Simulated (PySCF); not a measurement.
This PySCF input asks for the NMR shieldings of SMILES N#CC[SiH](Cl)CC#N, C4H5ClN2Si; the geometry comes from GFN2-xTB.

```python
import basis_set_exchange as bse
import numpy as np
from pyscf import gto, dft
from pyscf.prop import nmr

atoms = """
N    -2.342541    1.617487   -0.604375
C    -1.882183    0.570771   -0.598729
C    -1.267921   -0.722896   -0.553811
Si    0.097405   -0.772772    0.798727
Cl   -0.728261   -0.543938    2.621310
C     1.260725    0.717774    0.471773
C     1.854428    0.628920   -0.827645
N     2.311773    0.530814   -1.871018
H    -0.834471   -0.931360   -1.533417
H    -2.041367   -1.467375   -0.358764
H     0.815610   -2.040525    0.695712
H     2.057928    0.762009    1.215671
H     0.694487    1.651576    0.526836
"""
names = dict.fromkeys(["N", "C", "Si", "Cl", "H"], "pcSseg-1")
basis = {el: gto.basis.parse(bse.get_basis(n, elements=[el], fmt="nwchem")) for el, n in names.items()}
mol = gto.M(atom=atoms, basis=basis, charge=0, verbose=0)
mf = dft.RKS(mol, xc="PBE0")
mf.grids.level = 2
mf.grids.alignment = dft.numint.BLKSIZE   # the property module wants whole blocks of grid points
mf.conv_tol = 1e-9
mf.kernel()

calc = nmr.RKS(mf)   # GIAO
C = mf.mo_coeff
Co = C[:, mf.mo_occ > 0]
resp = mf.gen_response(singlet=True, hermi=2)
def vind(x):   # induced exchange potential for any number of trial vectors
    d = np.einsum("pi,xij,qj->xpq", C, 2 * x.reshape(-1, C.shape[1], Co.shape[1]), Co, optimize=True)
    return np.einsum("xpq,pi,qj->xij", resp(d - d.transpose(0, 2, 1)), C, Co, optimize=True).ravel()
mo1, _ = nmr.rhf.solve_mo1(calc, with_cphf=vind)
sigma = calc.kernel(mo1)
for i, s in enumerate(sigma):   # ppm
    w = np.linalg.eigvalsh((s + s.T) / 2)
    print("%2d %-2s iso %8.1f  s11 %8.1f  s22 %8.1f  s33 %8.1f" % (i, mol.atom_pure_symbol(i), w.mean(), *w))
```

Problem. What does it print?

Solution. 
```
 0 N  iso    -34.5  s11   -210.0  s22   -200.8  s33    307.2
 1 C  iso     67.5  s11    -46.2  s22    -42.4  s33    290.9
 2 C  iso    181.7  s11    173.3  s22    181.4  s33    190.4
 3 Si iso    345.5  s11    312.0  s22    343.8  s33    380.7
 4 Cl iso    964.4  s11    922.2  s22    961.2  s33   1009.7
 5 C  iso    182.9  s11    166.3  s22    178.6  s33    203.7
 6 C  iso     68.2  s11    -45.5  s22    -43.1  s33    293.0
 7 N  iso    -33.5  s11   -207.8  s22   -199.5  s33    306.8
 8 H  iso     29.6  s11     25.9  s22     26.7  s33     36.1
 9 H  iso     29.8  s11     25.4  s22     27.4  s33     36.5
10 H  iso     26.4  s11     22.8  s22     24.5  s33     31.9
11 H  iso     29.7  s11     24.0  s22     28.9  s33     36.3
12 H  iso     29.2  s11     25.6  s22     27.9  s33     34.1
```

These numbers come from an equivalent density-fitted implementation of the same equations, which agrees with the script to about 0.01 ppm for H and up to a few tenths of a ppm for heavy atoms, so last digits may differ.

Problem. Turn these shieldings into chemical shifts. Shifts are taken against calculated references (same method and geometry level): NH3 for ¹⁵N (σref 267.73); ¹³C (σref 186.93) and ²⁹Si (σref 349.16) and ¹H (σref 31.72) vs TMS; ³⁵Cl (σref 949.78) vs HCl.

Solution. Averaging equivalent atoms: N 0/7: 301.7; C 1/6: 119.1; C 2/5: 4.6; Si 3: 3.7; Cl 4: -15; H 10: 5.32; H 9/12: 2.24; H 8/11: 2.07 ppm. Experimental scales use liquid or dissolved standards, which lie at an offset from isolated NH3 (liquid NH3: subtract about 20 ppm). Unscaled 15N shifts of sp2 nitrogen come out 20 to 40 ppm too high even then.

Size and cost of the density-fitted run: 175 basis functions, 59 s wall time on 1 thread of an Intel Xeon, shared host; peak memory 0.8 GiB.
